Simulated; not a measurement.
Cartesian coordinates (Å):
SMILES: C=NCC
```xyz
11

C      1.8993    -0.0362    -0.3391
N      0.7640     0.3739    -0.6896
C     -0.2645     0.4686     0.3193
C     -1.4618    -0.3832    -0.0608
H      2.6917    -0.1220    -1.0822
H      2.1447    -0.3175     0.6954
H      0.1105     0.1839     1.3157
H     -0.5726     1.5184     0.3707
H     -2.2689    -0.2552     0.6637
H     -1.1915    -1.4411    -0.0895
H     -1.8317    -0.1019    -1.0483
```
Charge 0, spin multiplicity 1.

These are frozen-core CCSD(T)/cc-pVTZ // PBE0-D4/def2-TZVP values and carry that method's errors.

| Item | Value |
|---|---|
| HF energy | -172.16193 Ha |
| MP2 correlation energy | -0.71815 Ha |

Estimate the CCSD correlation energy, the (T) correction, the total energy and the T1 diagnostic.


```
Property                         Value
-----------------------  -------------
CCSD correlation energy    -0.75505 Ha
(T) correction             -0.03186 Ha
CCSD(T) total energy     -172.94884 Ha
T1 diagnostic                    0.011
```
